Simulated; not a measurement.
**Molecular dynamics of C₂H₉BOSi**

Input:

```yaml
crystal:
  periodic: [false, false, false]
  atoms:
    - { symbol: B, position_ang: [-1.11486, 1.719429, 0.053416] }
    - { symbol: Si, position_ang: [0.075266, 0.109427, -0.274855] }
    - { symbol: C, position_ang: [1.656681, 0.092616, 0.812009] }
    - { symbol: C, position_ang: [-0.957779, -1.488092, 0.09577] }
    - { symbol: O, position_ang: [0.728678, 0.048596, -1.920032] }
    - { symbol: H, position_ang: [-1.610783, 2.363818, -0.834398] }
    - { symbol: H, position_ang: [-1.390157, 2.040942, 1.179701] }
    - { symbol: H, position_ang: [2.265106, 0.993782, 0.637868] }
    - { symbol: H, position_ang: [2.266388, -0.788689, 0.55408] }
    - { symbol: H, position_ang: [1.393315, 0.043551, 1.881817] }
    - { symbol: H, position_ang: [-1.266755, -1.507457, 1.154882] }
    - { symbol: H, position_ang: [-1.861455, -1.55269, -0.532083] }
    - { symbol: H, position_ang: [-0.331862, -2.373675, -0.105555] }
    - { symbol: H, position_ang: [0.135217, 0.269142, -2.673821] }
basis:
  gaussian: { orbitals: "6-31G" }
hamiltonian:
  xc: blyp
  dispersion: d4
md:
  timestep: 0.5
  n_steps: 300
  ensemble: nvt_nose_hoover
  temperature: 1000.0
  initial_velocities: maxwell_boltzmann
  seed: 252990
  nose_hoover: { tau: 3.0, chain_length: 1 }
scf:
  lower_state_search: "off"
```

Launched with:

```bash
$ dft run input.yaml --threads 1 --pin off --max-ram 2048MiB --backend cpu --events-out ev --progress --plain --runs-dir out
```

It starts from a relaxed structure.

Output, in part (step lines, the closing report, with atoms numbered from 0):

```
md step     0: t =     0.00 fs  T =  1000.0 K  F+E_penalty+E_count = -12817.73540103 eV  E_kin = 1.551120 eV  conserved = -12816.18428104 eV  (16 SCF iters)
[... lines left out ...]
Total energy: -12816.20379298 eV, -470.9868022572 hartree
Atom 0 at    -0.588061     1.775564    -0.736860 Å, force    -1.114398     1.074465     1.089035 eV/Å
Atom 1 at    -0.063041    -0.041249     0.030339 Å, force    -1.028352     0.021598     1.683382 eV/Å
Atom 2 at     1.735198     0.040851     0.662403 Å, force     0.076807     3.833112    -2.256549 eV/Å
Atom 3 at    -0.814400    -2.021328     0.137473 Å, force    -0.943602    -0.236893     0.048192 eV/Å
Atom 4 at     0.320200     0.771752    -1.686518 Å, force     0.002689     0.245369    -0.431748 eV/Å
Atom 5 at    -0.156611     2.872771    -0.463587 Å, force     0.880693    -0.555170     0.270379 eV/Å
Atom 6 at    -1.740517     2.045348    -1.009908 Å, force     0.008700    -0.884721    -0.743940 eV/Å
Atom 7 at     1.979450    -0.580780     1.398885 Å, force     0.939427    -3.271104     3.436620 eV/Å
Atom 8 at     2.079936     1.078086     1.047369 Å, force    -1.072399    -1.041985    -0.610768 eV/Å
Atom 9 at     2.405093    -0.132734    -0.172877 Å, force     0.378651    -0.317940    -0.615043 eV/Å
Atom 10 at    -1.250830    -2.429894     1.210751 Å, force     0.734235     1.487804    -2.471528 eV/Å
Atom 11 at    -1.510620    -2.333564    -0.770923 Å, force     0.975938     0.763638     1.830244 eV/Å
Atom 12 at     0.126533    -2.550189    -0.003690 Å, force     0.394618    -0.616296    -0.082304 eV/Å
Atom 13 at    -0.290076     0.608562    -2.422385 Å, force    -0.233007    -0.501876    -1.145972 eV/Å
Dipole moment:     0.047696    -0.690973    -0.129906 e Å
```

The steps, from the saved trajectory:

| time (fs) | T (K) | potential energy less start (eV) | conserved less start (meV/atom) |
| --- | --- | --- | --- |
| 0.0 | 1000 | 0.000 | 0.00 |
| 5.0 | 1220 | 0.434 | 0.44 |
| 10.0 | 1271 | 1.557 | 1.15 |
| 15.0 | 776 | 1.472 | 0.76 |
| 20.0 | 534 | 1.424 | 0.69 |
| 25.0 | 1248 | 1.681 | 1.11 |
| 30.0 | 505 | 2.151 | 0.83 |
| 35.0 | 1389 | 1.940 | 0.87 |
| 40.0 | 1022 | 1.661 | 0.49 |
| 45.0 | 881 | 1.275 | 0.10 |
| 50.0 | 1286 | 1.539 | 0.43 |
| 55.0 | 1293 | 1.774 | 0.96 |
| 60.0 | 718 | 1.279 | 0.34 |
| 65.0 | 714 | 1.445 | 0.70 |
| 70.0 | 1393 | 1.560 | 1.02 |
| 75.0 | 628 | 1.220 | 0.30 |
| 80.0 | 974 | 1.043 | 0.40 |
| 85.0 | 1097 | 1.127 | 0.53 |
| 90.0 | 944 | 1.057 | 0.09 |
| 95.0 | 1148 | 1.630 | 0.73 |
| 100.0 | 1174 | 2.012 | 1.11 |
| 105.0 | 575 | 1.541 | 0.71 |
| 110.0 | 732 | 1.550 | 0.61 |
| 115.0 | 1393 | 1.827 | 0.83 |
| 120.0 | 794 | 1.738 | 0.40 |
| 125.0 | 1051 | 1.724 | 0.29 |
| 130.0 | 1394 | 2.011 | 0.88 |
| 135.0 | 904 | 1.333 | 0.63 |
| 140.0 | 651 | 1.075 | 0.18 |
| 145.0 | 1221 | 1.616 | 0.75 |
| 150.0 | 1057 | 1.532 | 0.83 |

The run went to its last step. The conserved energy stayed within 1.5 meV per atom of its start (net change 0.83 meV per atom), so the integration is sound. A run of 0.15 ps of so small a system gives no equilibrium averages. Limits of this set-up: no polarisation functions.

Joined: B1–O5 3.18 → 1.65 Å. Pairs count as bonded within 1.25 times the sum of covalent radii (0.12 Å more for H–H).

Last frame:

```xyz
14
Properties=species:S:1:pos:R:3
B -0.588 1.776 -0.737
Si -0.063 -0.041 0.030
C 1.735 0.041 0.662
C -0.814 -2.021 0.138
O 0.320 0.772 -1.687
H -0.157 2.873 -0.464
H -1.740 2.045 -1.010
H 1.979 -0.581 1.399
H 2.080 1.078 1.047
H 2.405 -0.133 -0.173
H -1.251 -2.430 1.211
H -1.511 -2.334 -0.771
H 0.127 -2.550 -0.004
H -0.290 0.609 -2.422
```

Time of the run: 20 min on 1 thread of Intel(R) Xeon(R) Processor @ 2.70GHz (shared host), peak memory 0.12 GiB.
